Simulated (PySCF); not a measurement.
**Structure and isotropic susceptibility**

Method used: GIAO HF/pcSseg-1 magnetisability, rotational g tensor and spin-rotation constants, non-relativistic, gas phase (PySCF). Geometry: GFN2-xTB.

Each molecule in one low-energy conformer.

For an ion the centre-of-mass motion in the field is neglected.

**Question.** How does the isotropic susceptibility change along this series?
- CB(C)C#C[C+](C)C (H on C replaced by BMe2)
- C[C+](C)C#CC(Cl)(Cl)Cl (H on C replaced by CCl3)
- C[C+](C)C#CC(C)C (H on C replaced by iPr)
- C=CCC#C[C+](C)C (H on C replaced by allyl)
- C[C+](C)C#CC1CC1 (H on C replaced by cPr)
- C=CC#C[C+](C)C (H on C replaced by vinyl)

**Answer.** 
| molecule | χ, cgs (10⁻⁶ cm³/mol) | magnetisability anisotropy (10⁻³⁰ J/T²) |
| --- | --- | --- |
| CB(C)C#C[C+](C)C | -74.0 | 355 |
| C[C+](C)C#CC(Cl)(Cl)Cl | -100.5 | 344 |
| C[C+](C)C#CC(C)C | -78.0 | 242 |
| C=CCC#C[C+](C)C | -69.6 | 402 |
| C[C+](C)C#CC1CC1 | -77.6 | 162 |
| C=CC#C[C+](C)C | -57.3 | 394 |

The isotropic susceptibility is lowest for C[C+](C)C#CC(Cl)(Cl)Cl and highest for C=CC#C[C+](C)C.

Cost: 6 timed runs behind this (inputs of 15 to 21 atoms) took 11 to 20 s of wall time each (median 14 s), on one thread of various AMD EPYC and Arm Neoverse processors. The hosts were shared, so the times are rough.
